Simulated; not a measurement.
Consider the substitution at a C–O bond: `BOC(O)O` + CH₃SH → `CSC(O)O` + `BO`.

Calculated with an electronic-structure code (gas phase, PBE0-D4/def2-TZVP geometries, no zero-point term in ΔE). CCSD(T)/CBS adds triple-zeta CCSD(T) − MP2 to the extrapolated MP2 energy (def2 sets, frozen cores). This one scheme is used for every species. Functionals use def2-TZVPP. Each species was taken in one conformer, which may not be the lowest.

```json
{"species": "`BOC(O)O`", "ωB97X-V energy (Eh)": "-291.69951"}
{"species": "CH₃SH", "ωB97X-V energy (Eh)": "-438.65543"}
{"species": "`CSC(O)O`", "ωB97X-V energy (Eh)": "-628.43581"}
{"species": "`BO`", "ωB97X-V energy (Eh)": "-101.91701"}
```

(1) Work out ΔE.

Largest T1 diagnostic among the species: 0.014.

Results:

(1) ΔE = (-628.43581) + (-101.91701) − (-291.69951) − (-438.65543) = 0.00212 Eh = +1.3 kcal/mol. CCSD(T)/CBS gives -0.2 kcal/mol.

In def2-TZVPP, CCSD(T) changes the Hartree–Fock value by −4.4 kcal/mol (the triples alone add −0.7 kcal/mol) and MP2 changes it by −6.1 kcal/mol. The D4 term adds −1.1 kcal/mol with B3LYP and −0.6 kcal/mol with PBE0; it sums over pairs of atoms, weighted by their polarisabilities, and B3LYP, whose exchange is more repulsive, gets the larger term.

B3LYP here is the variant with VWN-RPA as its local correlation; programs differ in this.

Wall-clock times of runs on species here (5 to 11 atoms): PBE0-D4/def2-TZVPP single point (4 runs), 0.35 to 2.7 s each; CCSD(T)/def2-TZVPP single point (4 runs), 1.4 s to 2.9 min each. They ran on 2 to 4 threads of Arm Neoverse V1 or Intel Xeon 6975P-C (where recorded). Some hosts were shared, and the program was a development build.
